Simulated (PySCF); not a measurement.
## Substituent effects on chemical shifts

Parent skeleton `[CH:1]#[C:2][SiH2:3][SH:4]`; one hydrogen on atom 4 is replaced by X. Hydrogens on one atom are averaged.

- σ from GIAO-PBE0/pcSseg-1
- GFN2-xTB structure
- run in PySCF 2.14
- in vacuum, rapidly exchanging positions averaged, non-relativistic Hamiltonian, a single conformation

References, each an isolated molecule treated in the same way: $^{13}$C, $^{29}$Si, $^{1}$H vs TMS; $^{33}$S vs CS2.

Parent (X = H): C1 106.1, C2 86.9, Si3 -58.4, S4 -235.6, H(C1) 2.16, H(Si3) 4.98 ppm. Effects are Δδ = δ(X) − δ(H), positive for deshielding.

(1) Give Δδ (ppm) for X = tBu, iPr, nPr, CH2CF3, cPr, vinyl, Ph, C2H5.

(2) Which position responds most, and to which substituents?

## Answers

(1) 
```
     X               SMILES    C1    C2    Si3      S4  H(C1)  H(Si3)
   tBu   C#C[SiH2]SC(C)(C)C  -1.0  +2.7   -5.7  +215.9  -0.07   -0.01
   iPr      C#C[SiH2]SC(C)C  -1.1  -0.7   +2.9  +149.5  -0.09   +0.00
   nPr        C#C[SiH2]SCCC  +0.1  +2.9   +8.4  +116.8  -0.01   -0.08
CH2CF3  C#C[SiH2]SCC(F)(F)F  +2.7  -4.0  +10.5   +60.1  +0.12   +0.14
   cPr      C#C[SiH2]SC1CC1  -1.1  -1.1   +2.4  +139.9  -0.09   -0.05
 vinyl        C#C[SiH2]SC=C  +1.2  -2.4   -5.1  +173.5  +0.01   -0.04
    Ph   C#C[SiH2]Sc1ccccc1  +0.8  -1.9   -4.1  +180.1  +0.00   +0.12
  C2H5         C#C[SiH2]SCC  +0.2  -2.9   +2.8  +103.3  -0.04   +0.06
```

(2) S4: from +60.1 ppm with CH2CF3 to +215.9 ppm with tBu.

Timing: 9 timed runs behind this (PBE0/pcSseg-1 NMR shielding; inputs of 8 to 20 atoms) took 6 s to 2.1 min of wall time each (median 28 s), on one thread of various Arm Neoverse and Intel Xeon processors. The hosts were shared with other jobs, which can slow a run.
